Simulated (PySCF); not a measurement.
Someone meant to run PBE0/def2-SVP in PySCF on OTe (SMILES O=[Te]), triplet, at a GFN2-xTB geometry (core potentials on Te).

PySCF was given this input:
```python
from pyscf import gto, scf, dft

mol = gto.Mole()
mol.atom = '''
    O    -0.00000000   -0.00000000   -1.56412835
    Te    0.00000000    0.00000000    0.24063513
'''
mol.basis = 'def2-svp'
mol.ecp = {'Te': 'def2-svp'}
mol.spin = 2
mol.verbose = 4
mol.build()

mf = dft.UKS(mol)
mf.xc = '25*HF + 0.75*PBE, PBE'
mf.kernel()
```

It wrote (shortened):

```
PySCF version 2.14.0

[INPUT] verbose = 4
[INPUT] num. atoms = 2
[INPUT] num. electrons = 32
[INPUT] charge = 0
[INPUT] spin (= nelec alpha-beta = 2S) = 2
[INPUT] symmetry False subgroup None
[INPUT] Mole.unit = angstrom
[INPUT] Symbol           X                Y                Z      unit          X                Y                Z       unit  Magmom
[INPUT]  1 O      0.000000000000   0.000000000000  -1.564128350000 AA    0.000000000000   0.000000000000  -2.955774205168 Bohr   0.0
[INPUT]  2 Te     0.000000000000   0.000000000000   0.240635130000 AA    0.000000000000   0.000000000000   0.454734491649 Bohr   0.0

nuclear repulsion = 56.2965871276606
number of shells = 16
number of NR pGTOs = 85
number of NR cGTOs = 40
basis = def2-svp
ecp = {'Te': 'def2-svp'}

******** <class 'pyscf.dft.uks.UKS'> ********
method = UKS
initial guess = minao
damping factor = 0
level_shift factor = 0
DIIS = <class 'pyscf.scf.diis.CDIIS'>
diis_start_cycle = 1
diis_space = 8
diis_damp = 0
SCF conv_tol = 1e-09
SCF conv_tol_grad = None
SCF max_cycles = 50
direct_scf = True
direct_scf_tol = 1e-13
number electrons alpha = 17  beta = 15
XC library pyscf.dft.libxc version 7.1.2
    S. Lehtola, C. Steigemann, M. J. T. Oliveira, and M. A. L. Marques,  SoftwareX 7, 1–5 (2018)
XC functionals = 25*HF + 0.75*PBE, PBE
    J. P. Perdew, K. Burke, and M. Ernzerhof,  Phys. Rev. Lett. 77, 3865 (1996)
    J. P. Perdew, K. Burke, and M. Ernzerhof,  Phys. Rev. Lett. 78, 1396 (1997)
    J. P. Perdew, K. Burke, and M. Ernzerhof,  Phys. Rev. Lett. 77, 3865 (1996)
    J. P. Perdew, K. Burke, and M. Ernzerhof,  Phys. Rev. Lett. 78, 1396 (1997)
radial grids:
    Treutler-Ahlrichs [JCP 102, 346 (1995); DOI:10.1063/1.469408] (M4) radial grids

becke partition: Becke, JCP 88, 2547 (1988); DOI:10.1063/1.454033
pruning grids: <function nwchem_prune>
grids dens level: 3
symmetrized grids: False
atomic radii adjust function: <function treutler_atomic_radii_adjust>
small_rho_cutoff = 0
Set gradient conv threshold to 3.16228e-05
tot grids = 36040
init E= -905.180359226057

cycle= 1 E= -1098.38910592308  delta_E= -193  |g|= 30.4  |ddm|= 4.77
cycle= 2 E= -1128.68362860326  delta_E= -30.3  |g|= 16.2  |ddm|= 2.89
cycle= 3 E= -1139.44055280541  delta_E= -10.8  |g|= 3.19  |ddm|= 3.22
cycle= 4 E= -1140.08285343241  delta_E= -0.642  |g|= 2.11  |ddm|= 0.608
cycle= 5 E= -1140.65888205589  delta_E= -0.576  |g|= 1.69  |ddm|= 0.71
cycle= 6 E= -1141.20783454438  delta_E= -0.549  |g|= 1.73  |ddm|= 0.779
cycle= 7 E= -1141.00560039059  delta_E= 0.202  |g|= 1.55  |ddm|= 0.432
cycle= 8 E= -1141.40294437252  delta_E= -0.397  |g|= 1.19  |ddm|= 0.907
cycle= 9 E= -1141.80627615083  delta_E= -0.403  |g|= 0.829  |ddm|= 1.76
cycle= 10 E= -1141.71085292494  delta_E= 0.0954  |g|= 0.866  |ddm|= 0.928
cycle= 11 E= -1141.73464703376  delta_E= -0.0238  |g|= 0.879  |ddm|= 0.101
cycle= 12 E= -1141.62467439925  delta_E= 0.11  |g|= 0.731  |ddm|= 0.699
cycle= 13 E= -1141.68736504201  delta_E= -0.0627  |g|= 0.221  |ddm|= 0.653
cycle= 14 E= -1141.69251408595  delta_E= -0.00515  |g|= 0.126  |ddm|= 0.0977
cycle= 15 E= -1141.69293866948  delta_E= -0.000425  |g|= 0.0607  |ddm|= 0.144
cycle= 16 E= -1141.69322578565  delta_E= -0.000287  |g|= 0.0268  |ddm|= 0.0643
cycle= 17 E= -1141.69314371753  delta_E= 8.21e-05  |g|= 0.0191  |ddm|= 0.0224
cycle= 18 E= -1141.69313375531  delta_E= 9.96e-06  |g|= 0.0178  |ddm|= 0.0298
cycle= 19 E= -1141.69316703843  delta_E= -3.33e-05  |g|= 0.00417  |ddm|= 0.0175
cycle= 20 E= -1141.69316911933  delta_E= -2.08e-06  |g|= 0.000823  |ddm|= 0.00358
cycle= 21 E= -1141.69316917302  delta_E= -5.37e-08  |g|= 0.000501  |ddm|= 0.000346
cycle= 22 E= -1141.69316918161  delta_E= -8.59e-09  |g|= 0.000399  |ddm|= 0.000111
cycle= 23 E= -1141.69316918688  delta_E= -5.27e-09  |g|= 0.000388  |ddm|= 4.67e-05
cycle= 24 E= -1141.69316918717  delta_E= -2.93e-10  |g|= 0.000391  |ddm|= 7.93e-06
cycle= 25 E= -1141.69316917653  delta_E= 1.06e-08  |g|= 0.000268  |ddm|= 0.000144
cycle= 26 E= -1141.69316916891  delta_E= 7.61e-09  |g|= 0.000137  |ddm|= 0.000157
cycle= 27 E= -1141.69316916781  delta_E= 1.1e-09  |g|= 4.22e-05  |ddm|= 0.00011
cycle= 28 E= -1141.69316916781  delta_E= 2.5e-12  |g|= 2.68e-05  |ddm|= 1.72e-05
Extra cycle  E= -1141.69316916789  delta_E= -7.73e-11  |g|= 2.67e-05  |ddm|= 7.81e-06
converged SCF energy = -1141.69316916789  <S^2> = 2.0394338  2S+1 = 3.026175
```

Q: What went wrong, and how is it mended?

A: Exact exchange was typed in per cent. The run ends without an error, but with the wrong result: -1141.69317 Eh against -343.04134 Eh for the correct input (-798.65 Eh). Signs: functional in use 25*HF + 0.75*PBE, PBE in place of pbe0; <S^2> 2.04 in place of 2.01. Mend: '0.25*HF + 0.75*PBE, PBE'.
```diff
 mf = dft.UKS(mol)
-mf.xc = '25*HF + 0.75*PBE, PBE'
+mf.xc = 'pbe0'
 mf.kernel()
```
